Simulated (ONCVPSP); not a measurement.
# LDA (Perdew-Wang 92) ONCV dataset for Rn (Z = 86), scalar-relativistic all-electron reference.

* Element: Rn (Z = 86)
* Generator: ONCVPSP 4.0.1
* Type: optimised norm-conserving Vanderbilt (ONCV)
* Functional: LDA (Perdew-Wang 92)
* Relativity: scalar-relativistic
* Frozen core: [Xe] 4f14 5d10
* Valence charge: 8
* Reference configuration: 6s2 6p4 (charge +2)
* Partial waves: 6s: rc 1.40 bohr, ncon 4, nbas 7, qcut 5.7 1/bohr, 1 projector; 6p: rc 1.40 bohr, ncon 5, nbas 9, qcut 5.2 1/bohr, local
* Local potential: the p channel
* Core correction: polynomial model core, fcfact 0.2

All-electron outer shells of the reference configuration (LDA (PZ), scalar-relativistic, ld1.x):

```csv
shell,level (eV),outermost node (bohr),outermost maximum (bohr)
5p,-147.80,0.45,0.80
5d,-66.21,0.48,0.94
6s,-40.87,0.90,1.62
6p,-25.21,1.03,1.98
```

Question: Is a potential produced?

Answer: No. ONCVPSP 4.0.1 stopped with "optimize: ERROR ps0norm > uunorm, code will stop": the continuity conditions at rc already need more norm inside rc than the all-electron wave has, so norm conservation cannot be met. It happened in the s channel.

Time and hardware: the ONCVPSP run behind this lasted 0.29 s of wall time on one thread (processor not recorded).
